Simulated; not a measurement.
Starting geometry of a relaxation: [pentafluorosilicate]− (intended: SMILES F[Si-](F)(F)(F)F), bond Si2-F4 stretched by 0.9 A.

```xyz
6

F     -0.9246    -1.1329    -0.7774
Si     0.1002    -0.0334    -0.1042
F      1.2367    -0.5309    -1.1861
F     -1.3378    -0.1415     1.9976
F     -0.4058     1.3398    -0.7768
F      1.3312     0.4990     0.8469
```
Charge -1, spin multiplicity 1.

Method: B3LYP (VWN5)/def2-TZVPD, restricted.

After 10 energy evaluations the energy has fallen by 2.56 eV and the intended bonds are there. Against the start: Newly counted as bonds: Si2–F4 (2.55 → 1.68 Å). The end point (D3h): minimum.

Final geometry:
```xyz
6

F     -0.7367    -1.4117    -0.3687
Si     0.0000     0.0000     0.0000
F      1.0783    -0.2325    -1.2638
F     -1.0784     0.2327     1.2637
F     -0.5083     1.3919    -0.6900
F      1.2450     0.0197     1.0588
```

Bonds are judged by distance (1.2 times the sum of covalent radii, 1.32 for bridging hydrogen, 1.5 where pieces are held stiffly; atoms across a flat four-ring of two O, N, S or halogen bridges, and doubly bridged s-block atoms, are not joined).

The first relaxation and Hessian took about 7 core-minutes (a rough figure).
